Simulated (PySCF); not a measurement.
Gas-phase reaction: BrF + 2 CF₃ = CF₃Br + CF₄

Computed with PySCF (xtb for GFN2) and rigid-rotor harmonic-oscillator thermochemistry at 1 bar. † marks an energy on the PBE0/def2-TZVP geometry and frequencies; other levels use their own. 6-31G* has spherical d functions here. Open shells (unrestricted): CF₃ (multiplicity 2); the rest are closed-shell singlets. GFN2 has no spin-polarisation term. Br: all electrons, no relativistic terms. The harmonic model lacks anharmonicity and excited electronic states, which grow with temperature; levels with a mode under 35 cm⁻¹ are left out.

| level | ΔE electronic, kJ | ΔH°(298 K), kJ | ΔS°(298 K), J/K | ΔG°(1600 K), kJ |
|---|---|---|---|---|
| GFN2-xTB | -587 | -579 | -198 | -271 |
| HF/6-31G* | -534 | -522 | -201 | -206 |
| PBE/def2-SVP | -608 | -598 | -198 | -290 |
| PBE0/def2-SVP† | -624 | -614 | -199 | -304 |
| PBE0/def2-TZVP | -582 | -572 | -199 | -262 |
ΔH° is lowest at PBE0/def2-SVP† and highest at HF/6-31G*. No reference value is set beside these.
